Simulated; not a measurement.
Q: All-electron atom: the nobelium ion No+ in [Rn] 5f14 7s1. Method: scalar-relativistic Kohn-Sham, r2SCAN, spin-unpolarised, spherical densities, finite nucleus; meta-GGA in the generalised Kohn-Sham scheme; Fermi nuclear charge, rms radius 5.9 fm (estimated from 0.836 A^(1/3) + 0.57 fm); computed with a radial shooting solver on a logarithmic mesh with Libxc functionals. Some entries of the table are withheld. Estimate them.

orbital,occ.,eigenvalue (eV),<r^2> (bohr^2)
1s,2,-150102.3,0.0001927
2s,2,-29289.91,(1)
2p,6,-23313.78,0.002707
3s,2,-7649.535,(2)
3p,6,-6024.127,0.02051
3d,10,-4831.342,0.01728
4s,2,-2071.866,0.08232
4p,6,-1542.083,0.09915
4d,10,-1085.160,0.1072
4f,14,-629.7753,0.1006
5s,2,-484.3623,0.3350
5p,6,-314.6776,(3)
5d,10,-156.5365,0.5835
6s,2,-72.1632,1.641
6p,6,-33.5643,2.736
5f,14,-13.0082,1.371
7s,1,-9.5698,13.58

A: 
(1) 2s <r^2> (bohr^2): 0.002837
(2) 3s <r^2> (bohr^2): 0.01822
(3) 5p <r^2> (bohr^2): 0.4346

Run time: the calculation behind this took 0.25 s (wall time) on one thread (processor not recorded).
